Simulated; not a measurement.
Computed with an electronic-structure code on PBE0-D4/def2-TZVP structures; ΔE is electronic, products minus reactants. CCSD(T)/CBS adds triple-zeta CCSD(T) − MP2 to the extrapolated MP2 energy (def2 sets, frozen cores). This one scheme is used for every species. Functionals use def2-TZVPP. B3LYP here is the variant with VWN-RPA as its local correlation; programs differ in this. Each species was taken in one conformer, which may not be the lowest.

Reaction (formal exchange of groups at a B–Cl bond): `FB(F)Cl` + `C[SiH2]C` → `C[SiH2]CB(F)F` + HCl

`FB(F)Cl`:

```xyz
4

F    -1.273   -0.454    0.196
B    -0.023   -0.090    0.042
F     0.927   -0.900    0.440
Cl    0.368    1.444   -0.678
```

`C[SiH2]C`:

Z-matrix (Å, degrees):
```
C
Si 1 1.872
H 1 1.093 2 110.9
H 1 1.092 2 111.0 3 120.0
H 1 1.093 2 110.9 3 -120.0
C 2 1.872 1 111.5 3 60.0
H 2 1.491 1 109.5 3 -178.7
H 2 1.491 1 109.5 3 -61.3
H 6 1.092 2 111.0 1 -180.0
H 6 1.093 2 110.9 1 -60.0
H 6 1.093 2 110.9 1 60.0
```

`C[SiH2]CB(F)F`:

Z-matrix (Å, degrees):
```
C
Si 1 1.867
H 1 1.093 2 111.1
H 1 1.093 2 110.9 3 -120.0
H 1 1.092 2 110.7 3 120.1
C 2 1.891 1 111.1 3 60.3
H 2 1.489 1 110.4 3 -179.7
H 2 1.489 1 110.3 3 -60.4
B 6 1.543 2 112.1 1 -60.9
H 6 1.093 2 107.0 1 177.0
H 6 1.094 2 106.4 1 60.4
F 9 1.324 6 122.3 2 -92.0
F 9 1.326 6 121.9 2 85.6
```

HCl:

Cartesian coordinates in Å:
```
Cl -0.637 0.016 -0.056
H 0.637 -0.016 0.056
```

| level | ΔE (kJ/mol) |
| --- | --- |
| r2SCAN-D4 | 55.3 |
| ωB97X-V | 51.8 |
| PBE | 56.1 |
| B3LYP | 57.8 |
| MP2/def2-TZVPP | 53.5 |
| CCSD(T)/def2-TZVPP | 50.5 |
| MP2/def2-QZVPP | 52.9 |
| MP2/CBS(def2) | 52.4 |

What does CCSD(T)/CBS give? (Best estimate.)

The program gave: +49.5 kJ/mol. The listed levels differ from it by 5.8, 2.3, 6.6, 8.3, 4.0, 1.0, 3.4, 2.9 kJ/mol.

Largest T1 diagnostic among the species: 0.012.

The D4 term adds −4.8 kJ/mol with B3LYP and −3.1 kJ/mol with PBE0; it sums over pairs of atoms, weighted by their polarisabilities, and B3LYP, whose exchange is more repulsive, gets the larger term. In def2-TZVPP, CCSD(T) changes the Hartree–Fock value by −8.8 kJ/mol (the triples alone add −0.0 kJ/mol) and MP2 changes it by −5.9 kJ/mol.

CCSD(T)/CBS has its own doubt, a few kJ/mol and more with outer-core shells, so smaller differences from it don't rank the levels.

Wall-clock times of runs on species here (2 to 13 atoms): CCSD(T)/def2-QZVPP single point, 0.95 s on 2 threads; r2SCAN-D4/def2-TZVPP single point (4 runs), 0.6 to 3.9 s each on 2 threads, plus one NVIDIA H100 GPU for one of the runs; CCSD(T)/def2-TZVPP single point (4 runs), 0.25 to 37 s each on 2 threads, plus one NVIDIA H100 GPU for one of the runs; PBE0-D4/def2-TZVP vibrational analysis (3 runs), 1.5 to 87 s each on 2 threads. The processor was AMD EPYC 7R13 (where recorded). Some hosts and some GPUs were shared with other jobs. The program was a development build.
